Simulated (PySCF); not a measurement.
Species: 4-ethynylanisole, C₉H₈O.
Bonds: C1–C2 (triple), C2–C3, C3–C4 (aromatic), C4–C5 (aromatic), C5–C6 (aromatic), C6–O7, O7–C8, C6–C9 (aromatic), C9–C10 (aromatic), C3–C10 (aromatic). Hydrogens: H11 on C1; H12 on C4; H13 on C5; H14, H15, H16 on C8; H17 on C9; H18 on C10.

Computed by this run: PBE0-D3(BJ)/def2-SVP geometry optimisation, gas phase in PySCF 2.14.0; density fitting, grid level 2; the optimiser is geomeTRIC in internal coordinates, started from a GFN2-xTB structure.

Step 0: E = -11486.7169 eV
```
atom  x, y, z in Å  |  force x, y, z in eV/Å
C1     -4.3261    0.0038    0.4924   -0.392   0.023   0.025
C2     -3.1308   -0.0751    0.4114    0.828  -0.047  -0.054
C3     -1.7219   -0.1686    0.3172   -0.198   0.076   0.022
C4     -0.9351    0.9794    0.3341    0.077  -0.067  -0.011
C5      0.4420    0.8953    0.2434    0.223   0.060  -0.009
C6      1.0575   -0.3474    0.1323    0.810  -0.310  -0.071
O7      2.4013   -0.5469    0.0346   -0.576   0.251   0.054
C8      3.2517    0.5730    0.0449   -0.317  -0.451  -0.006
C9      0.2696   -1.5013    0.1164    0.097   0.066  -0.001
C10    -1.1004   -1.4148    0.2080    0.191   0.017  -0.015
H11    -5.3706    0.0719    0.5635   -1.064   0.070   0.071
H12    -1.4074    1.9471    0.4189   -0.196   0.365   0.035
H13     1.0231    1.8040    0.2611    0.260   0.358   0.000
H14     4.2622    0.1769   -0.0442    0.301  -0.030  -0.020
H15     3.1662    1.1358    0.9804   -0.009   0.179   0.241
H16     3.0505    1.2403   -0.7998   -0.040   0.206  -0.216
H17     0.7630   -2.4567    0.0312    0.242  -0.413  -0.039
H18    -1.7037   -2.3104    0.1960   -0.239  -0.352  -0.006
```

**Question.** Estimate the geometry and energy of step 1. (The exact step hangs on the optimiser's Hessian estimate; all steps are aligned on step 0, rigid shifts and turns removed.)

**Answer.** E = -11486.7786 eV, largest force 0.185 eV/Å
```
atom  x, y, z in Å  |  force x, y, z in eV/Å
C1     -4.3569    0.0097    0.4961   -0.184   0.013   0.013
C2     -3.1493   -0.0710    0.4144    0.059  -0.005  -0.005
C3     -1.7290   -0.1679    0.3184    0.037  -0.005  -0.004
C4     -0.9251    0.9795    0.3330   -0.049   0.079   0.008
C5      0.4603    0.8942    0.2406    0.042   0.030  -0.002
C6      1.0763   -0.3584    0.1300   -0.102   0.035   0.012
O7      2.4030   -0.5462    0.0362    0.089  -0.009  -0.008
C8      3.2472    0.5703    0.0462    0.067   0.062  -0.001
C9      0.2815   -1.5142    0.1142    0.055  -0.059  -0.008
C10    -1.0946   -1.4201    0.2064   -0.075  -0.071   0.002
H11    -5.4283    0.0820    0.5692    0.095  -0.008  -0.007
H12    -1.4003    1.9599    0.4192    0.020  -0.032  -0.003
H13     1.0506    1.8114    0.2558   -0.012  -0.022   0.000
H14     4.2742    0.1916   -0.0415   -0.031  -0.004   0.002
H15     3.1610    1.1455    0.9864   -0.012  -0.030  -0.031
H16     3.0462    1.2485   -0.8036   -0.008  -0.033   0.028
H17     0.7801   -2.4824    0.0274   -0.017   0.030   0.003
H18    -1.7055   -2.3261    0.1933    0.026   0.030   0.000
```

The energy changes by -0.0617 eV. The first-order estimate −F·Δx gives -0.1305 eV and the mean of the old and new forces, exact on a quadratic surface, -0.0624 eV. The step makes an angle of 51° with the force vector and moves no atom by more than 0.059 Å.

The cost below is that of the whole optimisation. Hardware: an Arm Neoverse V1 with one thread, no GPU, shared host. Cost: 77 s, 0.82 GiB resident at most.
